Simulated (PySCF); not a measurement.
**C₆ coefficients of unlike pairs at r2SCAN0**

Calculated with PySCF 2.14 from the dipole response of each species, C₆(A,B) = (3/π) ∫ α_A(iu) α_B(iu) du, in atomic units, from isotropic polarisabilities. For ions this is the dispersion term alone; charge-induced terms of lower order in 1/R come first.

| species | configuration | basis | relativity | α (bohr³) | C₆ (like pair) |
| --- | --- | --- | --- | --- | --- |
| Rn | [Rn] (1S) | aug-cc-pVDZ-PP with ECP60MDF (5s4p3d) | core potential | 31.97 | 386.9 |
| La | [Xe] 5d1 6s2 (2D) | def2-TZVPPD with the def2 core potential (46 electrons) (6s5p3d2f1g) | core potential | 217.1 | 4045 |
| S³⁺ | [Ne] 3s2 3p1 (2P) | aug-cc-pV(5+d)Z (8s7p6d4f3g2h) | none | 5.444 | 14.82 |
| Al | [Ne] 3s2 3p1 (2P) | aug-cc-pwCVDZ (6s5p3d) | none | 59.69 | 552.6 |

Question: Estimate C₆ for Al with La.

Answer: The integral gives 1449. The combination rule 2 C_A C_B / (C_A α_B/α_A + C_B α_A/α_B) gives 1432 and the geometric mean 1495.

No spin-orbit coupling is included.

The other pairs:

```csv
pair,C₆
"Al, Rn",423.7
"Al, S³⁺",78.19
"S³⁺, Rn",75.05
"S³⁺, La",188.5
"La, Rn",1035
```
